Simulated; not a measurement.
Input (MP2/def2-TZVP):

Input:
```yaml
crystal:
  periodic: [false, false, false]
  atoms:
    - {symbol: C, position_ang: [-0.99068060, 0.19143410, -0.16200049]}
    - {symbol: S, position_ang: [0.56573450, -0.10931967, 0.09251142]}
    - {symbol: H, position_ang: [-1.32804142, 1.00501434, -0.80207335]}
    - {symbol: H, position_ang: [-1.77962703, -0.40450423, 0.29389360]}
basis:
  gaussian:
    orbitals: def2-TZVP
magnetization: {spin_polarized: false}
correlation: {method: mp2, electrons: outside_noble_gas}
relax: {f_tol: 0.003, max_steps: 100}
```

Output:

```
Functional definition: HF
these checks for a lower state are left out or cut short: cluster_reference
integrals: 0.03 GiB planned
573 factors; integrals over basis functions are off by at most 3.1e-4 eV
mean field: 0.11 GiB planned
mean field evaluation 1: about -11878.5874 eV, gradient 1.3e1 eV
mean field evaluation 2: about -11878.5878 eV, gradient 1.3e1 eV
mean field evaluation 4: about -11879.1808 eV, gradient 1.1e0 eV
mean field evaluation 8: about -11879.1853 eV, gradient 2.7e-4 eV
mean field -11879.18530671 eV, -436.5520080205 hartree, gradient 2.2e-6 eV, S^2 0.000000; 0 other end points of the search recorded, 0 dependent functions left out; unrestricted orbitals would lower it
6 core orbitals not correlated
reference -11879.18530671 eV, -436.5520080205 hartree; 6, 6 occupied and 68, 68 virtual orbitals, 573 factors
densities: 0.10 GiB planned
second order -8.87838445 eV of doubles, -0.00000000 eV of singles
the calculation of the forces begins
relax step   1: F+E_penalty+E_count = -11888.06369115 eV  Δ(F+E_penalty+E_count) = +0.000e0 eV  max|allowed force component| = 1.866e-1 eV/Å  Δτ_max = 0.0000 Å  (38 SCF iters, accepted)
these checks for a lower state are left out or cut short: starts, cluster_reference, orbital_swaps, neighbouring_geometries, increment
integrals: 0.03 GiB planned
573 factors; integrals over basis functions are off by at most 3.1e-4 eV
mean field: 0.11 GiB planned
mean field evaluation 16: about -11879.1836 eV, gradient 5.1e-5 eV
mean field -11879.18355192 eV, -436.5519435334 hartree, gradient 1.4e-6 eV, S^2 0.000000; 0 other end points of the search recorded, 0 dependent functions left out; unrestricted orbitals would lower it
6 core orbitals not correlated
reference -11879.18355192 eV, -436.5519435334 hartree; 6, 6 occupied and 68, 68 virtual orbitals, 573 factors
densities: 0.10 GiB planned
second order -8.88050266 eV of doubles, -0.00000000 eV of singles
the calculation of the forces begins
relax step   2: F+E_penalty+E_count = -11888.06405458 eV  Δ(F+E_penalty+E_count) = -3.634e-4 eV  max|allowed force component| = 1.133e-1 eV/Å  Δτ_max = 0.0018 Å  (31 SCF iters, accepted)
these checks for a lower state are left out or cut short: starts, cluster_reference, orbital_swaps, neighbouring_geometries, increment
integrals: 0.03 GiB planned
573 factors; integrals over basis functions are off by at most 3.0e-4 eV
mean field: 0.11 GiB planned
mean field -11879.18160127 eV, -436.5518718482 hartree, gradient 1.7e-6 eV, S^2 0.000000; 0 other end points of the search recorded, 0 dependent functions left out; unrestricted orbitals would lower it
6 core orbitals not correlated
reference -11879.18160127 eV, -436.5518718482 hartree; 6, 6 occupied and 68, 68 virtual orbitals, 573 factors
densities: 0.10 GiB planned
second order -8.88261378 eV of doubles, -0.00000000 eV of singles
the calculation of the forces begins
relax step   3: F+E_penalty+E_count = -11888.06421505 eV  Δ(F+E_penalty+E_count) = -1.605e-4 eV  max|allowed force component| = 2.900e-3 eV/Å  Δτ_max = 0.0020 Å  (31 SCF iters, accepted)
these checks for a lower state are left out or cut short: cluster_reference
integrals: 0.03 GiB planned
573 factors; integrals over basis functions are off by at most 3.0e-4 eV
mean field: 0.11 GiB planned
mean field evaluation 32: about -11879.1812 eV, gradient 2.6e-2 eV
mean field -11879.18160127 eV, -436.5518718482 hartree, gradient 1.7e-6 eV, S^2 0.000000; 1 other end points of the search recorded, 0 dependent functions left out; unrestricted orbitals would lower it
6 core orbitals not correlated
reference -11879.18160127 eV, -436.5518718482 hartree; 6, 6 occupied and 68, 68 virtual orbitals, 573 factors
densities: 0.10 GiB planned
second order -8.88261378 eV of doubles, -0.00000000 eV of singles
the calculation of the forces begins
Total energy: -11888.06421505 eV, -436.8783018838 hartree
Atom 0 at    -0.993958     0.192067    -0.162536 Å, force    -0.002900     0.000560    -0.000474 eV/Å
Atom 1 at     0.566248    -0.109419     0.092595 Å, force    -0.001129     0.000218    -0.000185 eV/Å
Atom 2 at    -1.325833     1.007327    -0.803854 Å, force     0.001647    -0.001536     0.001221 eV/Å
Atom 3 at    -1.779072    -0.407351     0.296126 Å, force     0.002382     0.000758    -0.000563 eV/Å
Dipole moment:    -0.327480     0.063281    -0.053551 e Å
Checks for a lower state left out: cluster_reference
```
